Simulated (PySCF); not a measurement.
Numbering as in the mapped SMILES `[CH2:1]=[C:2]([CH3:3])[SiH2:4][CH3:5]` (H(Xn): hydrogen on atom n). Ha(C1) is cis to C3; Hb(C1) is trans to C3.

Geometry: PBE0-D3(BJ)/def2-SVP; GIAO shifts from PySCF 2.14.0 with density-fitted response routines, gas phase, non-relativistic, averaged over equivalent atoms.

At LC-wPBE/pcSseg-1 (142 basis functions, 21 s wall time on 1 thread of an Arm Neoverse V1, shared host):
```
 atoms  δ (ppm)
    C2    154.6
    C1    142.7
    C3     23.7
    C5     -6.6
   Si4    -31.9
Ha(C1)     5.98
Hb(C1)     5.93
H(Si4)     4.20
 H(C3)     1.85
 H(C5)     0.22
```

Shifts are taken against calculated references (same method and geometry level): TMS for 13C (188.56 ppm), 29Si (358.50 ppm), 1H (31.33 ppm).

Q: What do these become at PBE0/pcSseg-1?

A: 
```
 atoms  δ at PBE0/pcSseg-1  change
    C2               152.0    -2.6
    C1               137.2    -5.5
    C3                25.4    +1.7
    C5                -6.4    +0.2
   Si4               -32.6    -0.7
Ha(C1)                5.90   -0.08
Hb(C1)                5.85   -0.08
H(Si4)                4.31   +0.11
 H(C3)                1.93   +0.08
 H(C5)                0.25   +0.03
```

Scale: 13C (σ = 184.41 ppm), 29Si (σ = 351.99 ppm), 1H (σ = 31.27 ppm) vs TMS (reference shieldings calculated alike).

The largest change is at C1 (terminal =CH2 carbon). Cost: 142 basis functions, 10 s wall time on 1 thread of an Arm Neoverse V1, shared host. The order of the carbon signals is the same at both levels.
